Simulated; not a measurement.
Results of a calculation; reference values are marked as such.
A nucleus of charge 89.2 with 89 electrons, configuration [Rn] 6d1 7s2. Code: a radial shooting solver on a logarithmic mesh with Libxc functionals. Model: Dirac Kohn-Sham, LDA (Slater exchange, Perdew-Wang correlation), spin-unpolarised, spherical densities, finite nucleus; open shells fill j = l - 1/2 first; Fermi nuclear charge, rms radius 5.6697 fm.

Normalised radial functions P(r) = r R(r) (large component), r in bohr:

r            5d5/2    7s1/2
0.000662    0.0000   0.0153
0.0009117   0.0000   0.0191
0.001256    0.0000   0.0234
0.001729    0.0001   0.0283
0.002381    0.0001   0.0335
0.003279    0.0004   0.0383
0.004516    0.0009   0.0417
0.006219    0.0022   0.0420
0.008564    0.0051   0.0367
0.01179     0.0119   0.0233
0.01624     0.0268   0.0002
0.02237     0.0573  -0.0299
0.0308      0.1147  -0.0569
0.04242     0.2094  -0.0618
0.05841     0.3351  -0.0261
0.08044     0.4389   0.0432
0.1099      0.4075   0.0897
0.1513      0.1224   0.0436
0.2084     -0.3550  -0.0791
0.287      -0.6449  -0.1176
0.3953     -0.3317   0.0308
0.5443      0.4746   0.1793
0.7496      1.1080   0.0649
1.032       1.0822  -0.2088
1.422       0.6193  -0.2577
1.958       0.2121   0.0479
2.696       0.0404   0.4291
3.713       0.0037   0.5705
5.113       0.0001   0.4312
7.041       0.0000   0.1967
9.697       0.0000   0.0500
13.35       0.0000   0.0062

5d5/2: eigenvalue -80.498 eV, 2 radial nodes at r = 0.165, 0.456 bohr, <r> = 0.968 bohr, 90 % of the charge inside 1.42 bohr. 7s1/2: eigenvalue -5.143 eV, 6 radial nodes at r = 0.0163, 0.0665, 0.171, 0.376, 0.810, 1.88 bohr, <r> = 4.18 bohr, 90 % of the charge inside 6.06 bohr.

The calculation behind this took 0.19 s on one thread (processor not recorded).
